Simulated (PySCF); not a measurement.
Input for PySCF:
```python
from pyscf import gto, scf, dft

mol = gto.Mole()
mol.atom = '''
    C    -0.358037    1.429191   -0.663454
    C    -0.012412   -0.074501   -0.331390
    C     1.313571   -0.408228   -0.972574
    C    -1.177419   -0.934075   -0.761056
    Cl    0.127685   -0.021096    1.451272
    H    -0.461406    1.483310   -1.746262
    H    -1.290776    1.725600   -0.192537
    H     0.439928    2.090951   -0.339497
    H     2.113531    0.259249   -0.655723
    H     1.620463   -1.419981   -0.697755
    H     1.228264   -0.357292   -2.055882
    H    -1.295876   -0.890136   -1.841550
    H    -2.115399   -0.633475   -0.296632
    H    -1.003590   -1.973917   -0.474938
'''
mol.basis = '6-31g'
mol.charge = 1
mol.spin = 3
mol.verbose = 4
mol.build()

mf = dft.ROKS(mol)
mf.xc = 'b3lyp'
mf.kernel()
mf.analyze()
```

Q: Estimate the number of basis functions that B3LYP/6-31G (PySCF) returns for this input.

A: 67

Q: Estimate the nuclear repulsion energy that B3LYP/6-31G returns for this input.

A: 242.2564 Eh

Q: Give the total energy at the level B3LYP/6-31G.

A: -617.349042 Ha

The energy is that of a quartet state of the tert-butyl chloride cation, whose ground state is a doublet. The SCF solution isn't shown to be the lowest quartet either.

Q: Roughly what does it cost on one core?

A: about 19 core-seconds (a rough figure).
